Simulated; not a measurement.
The gradient vanishes at this geometry of H2OSi (point group Cs).

```xyz
4

Si    -0.0347     0.2489     0.3764
O      1.3401    -0.6195     0.0704
H     -0.1761     1.1478    -0.8163
H     -1.1291    -0.7772     0.3695
```
Charge 0, spin multiplicity 3.

**Question.** Minimum or saddle, according to r2SCANh/def2-TZVP, unrestricted as run?

**Answer.** Minimum. Harmonic wavenumbers (cm⁻¹): 436, 685, 813, 866, 2087, 2126. At this level the state lies 52.5 kcal/mol above the end found at multiplicity 1. At this point <S²> = 2.01.
